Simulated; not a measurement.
Results of a calculation; reference values are marked as such.
Fr IV, 84 electrons, occupied as [Hg] 6p4 (the NIST ground configuration). Code: a radial shooting solver on a logarithmic mesh with Libxc functionals. Model: scalar-relativistic Kohn-Sham, LDA (Slater exchange, Perdew-Zunger correlation), spin-polarised, spherical densities, finite nucleus; open shells are filled with parallel spins first (spin-orbit coupling, left out, can overturn this in heavy ions); Fermi nuclear charge, rms radius 5.6951 fm. Some entries of the table are withheld. Estimate them.

orbital  occ.  eigenvalue (hartree)  <1/r> (bohr^-1)  r(max) (bohr)
1s up       1             -3721.257            111.2       0.008963
1s down     1             -3721.254            111.2       0.008963
2s up       1             -681.7457            26.19        0.05257
2s down     1             -681.7444            26.19        0.05257
2p up       3             -576.9912            22.50        0.04427
2p down     3             -576.9894            22.50        0.04427
3s up       1             -168.9458            9.689         0.1484
3s down     1             -168.9443            9.689         0.1484
3p up       3             -139.4084            8.635         0.1498
3p down     3             -139.4067            8.635         0.1498
3d up       5             -111.4378            8.063         0.1221
3d down     5             -111.4362            8.063         0.1221
4s up       1             -41.62685            4.207         0.3318
4s down     1             -41.62450            4.207         0.3318
4p up       3             -31.95144            3.746         0.3521
4p down     3             -31.94891            3.746         0.3521
4d up       5             -21.44161            3.380         0.3562
4d down     5             -21.43885            3.380         0.3562
4f up       7             -10.02452            3.019         0.3138
4f down     7             -10.02160            3.020         0.3138
5s up       1              -9.17958            1.845         0.7033
5s down     1              -9.17343            1.845         0.7033
5p up       3              -6.30775            1.592         0.7818
5p down     3              -6.30081            1.593         0.7819
5d up       5              -3.14754            1.276         0.9069
5d down     5              -3.13520            1.279         0.9063
6s up       1              -2.03865           0.7614          1.560
6s down     1              -1.99641           0.7652          1.553
6p up       3                   (1)           0.6181          1.866
6p down     1                   (2)           0.6172          1.862
7s up       0              -0.70973              (3)          3.430
7s down     0              -0.69237              (4)          3.471
5f up       0              -0.62935           0.6234          1.544
5f down     0              -0.59393           0.6226          1.508

Answer. 
(1) 6p up eigenvalue (hartree): -1.38408
(2) 6p down eigenvalue (hartree): -1.33799
(3) 7s up <1/r> (bohr^-1): 0.3554
(4) 7s down <1/r> (bohr^-1): 0.3482

Cost: the calculation behind this took 0.38 s (wall time) on one thread (processor not recorded).
